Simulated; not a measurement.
Values are calculated unless marked as measured or tabulated.
All-electron atom: Bh in [Rn] 5f14 6d4.75 7s2 7p0.25 (fractional occupations, a model configuration). Code: a radial shooting solver on a logarithmic mesh with Libxc functionals. Model: Dirac Kohn-Sham, BLYP, spin-unpolarised, spherical densities, point nucleus; open shells are shared between the two j in proportion to 2j + 1.

Radial electron density D(r) = 4 pi r^2 rho(r):

```
   r/bohr * D(r) (the largest magnitude, 214, reaches the edge; | marks zero)
0.0004693 |     *
0.0006567 |        *
 0.000919 |             *
 0.001286 |                  *
   0.0018 |                         *
 0.002518 |                                 *
 0.003524 |                                        *
 0.004931 |                                              *
 0.006956 |                                               *
 0.009733 |                                           *
  0.01362 |                                        *
  0.01906 |                                          *
  0.02667 |                                                   *
  0.03732 |                                                     *
  0.05222 |                                             *
  0.07308 |                                                 *
   0.1023 |                                                      *
   0.1431 |                                       *
   0.2002 |                                        *
   0.2802 |                                   *
   0.3921 |                 *
   0.5487 |                *
   0.7678 |          *
    1.074 |     *
    1.516 |  *
    2.121 |*
    2.968 *
    4.153 *
    5.811 *
    8.132 *
    11.38 *
    15.92 *
```

D(r) has 5 maxima, at r = 0.00627, 0.0331, 0.0952, 0.228, 0.523 bohr, and minima at 0.0144, 0.0584, 0.165, 0.456 bohr, inside which lie 2.19, 10.64, 30.34, 63.73 electrons.

Run time: the calculation behind this needed 0.39 s on one thread of Intel Xeon Platinum 8259CL. The host was shared, so the time is rough.
